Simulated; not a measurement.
CH2N, charge -1, singlet, geometry from GFN2-xTB (a state made from the parent by changing its charge) (a gas-phase anion, which may not be bound at this level). Base run: MP2/STO-3G.

Input for the program:
Input:
```yaml
crystal:
  periodic: [false, false, false]
  atoms:
    - {symbol: C, position_ang: [-0.45183681, 0.10092825, 0.01790786]}
    - {symbol: N, position_ang: [0.72065463, -0.16097496, -0.02856204]}
    - {symbol: H, position_ang: [-1.37137547, -0.66351356, 0.09251009]}
    - {symbol: H, position_ang: [-0.96218607, 1.18476876, -0.00002295]}
basis:
  gaussian:
    orbitals: STO-3G
total_charge: -1
magnetization: {spin_polarized: false}
correlation: {method: mp2}
```

Problem. The base was run again with changes. Order these runs by total energy, lowest first: method = rpa | method = bccd_t | reference functional = pbe0.

Solution. method = bccd_t (ΔE vs base (kcal/mol) -17.64), method = rpa (ΔE vs base (kcal/mol) -9.81), reference functional = pbe0 (ΔE vs base (kcal/mol) -5.94)

A gas-phase anion may not be bound at this level; its values then depend on the basis.
